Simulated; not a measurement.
Lr IV, configuration [Rn] 5f14.

Method: scalar-relativistic Kohn-Sham, r2SCAN, spin-polarised, spherical densities, finite nucleus; meta-GGA in the generalised Kohn-Sham scheme; Fermi nuclear charge, rms radius 5.95 fm (estimated from 0.836 A^(1/3) + 0.57 fm); computed with a radial shooting solver on a logarithmic mesh with Libxc functionals.

Energy parts (Ry):
| part | energy |
|---|---|
| total | -74990.2170 |
| kinetic | 93226.8177 |
| electron-nucleus | -194302.9244 |
| Hartree | 27248.7454 |
| exchange-correlation | -1162.8557 |

Orbitals (lengths in bohr, moments of r in powers of bohr; r(90%) holds 90 % of the orbital's charge):
orbital  occ.  eigenvalue (Ry)  r(90%)   <1/r>       <r^4>
1s          2        -11313.93  0.0215   153.0   1.045e-07
2s          2        -2218.276  0.0753   36.17  0.00001344
2p          6        -1757.144  0.0761   27.99  0.00001405
3s          2        -582.1859   0.183   13.15   0.0004727
3p          6        -457.0154   0.196   10.91   0.0006260
3d         10        -366.7871   0.186   9.950   0.0004942
4s          2        -159.7050   0.379   5.761    0.009037
4p          6        -118.9317   0.420   4.896     0.01344
4d         10        -84.36859   0.443   4.405     0.01648
4f         14        -50.15304   0.443   4.059     0.01624
5s          2        -38.86913   0.756   2.668      0.1449
5p          6        -25.77008   0.867   2.251      0.2497
5d         10        -13.74242    1.02   1.899      0.4715
5f         14         -2.77474    1.55   1.355       2.701
6s          2         -7.19997    1.67   1.136       3.424
6p          6         -4.13343    2.13  0.8717       8.950

The highest occupied level is 5f at -37.752 eV. The density falls to 0.001 e/bohr^3 at r = 3.19 bohr.

Timing: the run behind this took 0.31 s (wall time) on one thread (processor not recorded).
